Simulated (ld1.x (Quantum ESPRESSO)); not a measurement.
**Ta: ultrasoft pseudisation with BLYP, fully relativistic reference atom.**

| Property | Result |
| --- | --- |
| Element | Ta (Z = 73) |
| Generator | ld1.x (Quantum ESPRESSO) 7.5 |
| Type | ultrasoft |
| Functional | BLYP |
| Relativity | fully relativistic |
| Frozen core | [Kr] 4d10 |
| Valence charge | 27 |
| Reference configuration | 4f14 5s2 5p6 5d3 6s2 6p0 |
| Partial waves | 5s (bound): rcut 1.60, rcutus 1.75 bohr; 6s (bound): rcut 1.60, rcutus 1.75 bohr; 5p (bound): rcut 1.70, rcutus 1.90 bohr; 6p (bound, empty): rcut 1.70, rcutus 1.90 bohr; 5d (bound): rcut 2.95, rcutus 3.20 bohr; 5d channel at 0.1 Ry: rcut 2.95, rcutus 3.20 bohr; 4f (bound): rcut 0.75, rcutus 1.05 bohr; 4f channel at -1.45 Ry: rcut 0.75, rcutus 1.05 bohr |
| Local potential | all-electron potential smoothed inside 2.40 bohr (lloc = -1) |
| Core correction | Bessel-smoothed model core inside 0.90 bohr |
| Augmentation charge | PSQ, inside the norm-conserving radii |

Open shells are filled in proportion to 2j + 1 (rel_dist='average').

All-electron outer shells of the reference configuration (BLYP, scalar-relativistic, ld1.x):

| shell | level (eV) | outermost node (bohr) | outermost maximum (bohr) |
| --- | --- | --- | --- |
| 4p | -400.55 | 0.24 | 0.45 |
| 4d | -221.88 | 0.22 | 0.46 |
| 5s | -72.82 | 0.54 | 0.98 |
| 5p | -39.20 | 0.58 | 1.13 |
| 4f | -24.45 | – | 0.44 |
| 6s | -5.32 | 1.32 | 2.74 |
| 5d | -3.45 | 0.65 | 1.58 |
| 6p | -1.30 | 1.60 | 3.94 |

Task: Is the overlap operator S = 1 + Σ q|β⟩⟨β| positive definite (Bessel basis up to 400 Ry)?

Result: Yes: its lowest eigenvalue is 0.11 (p1/2 channel).

Its largest configuration-test error is +227 meV (4f13 5s2 5p6 5d4 6s1 6p0). 1 of 7 tests not solved or not reliable. Not counted: 4f14 5s2 5p6 5d2 6s0 6p0 (solver errors, printed error -4.5 eV).

A Bessel basis up to 400 Ry misses an occupied level by 0.03 Ry, so cutoffs and ghosts were not judged.

Cost: the calculation behind this took 6.8 s of wall time on one thread (processor not recorded).
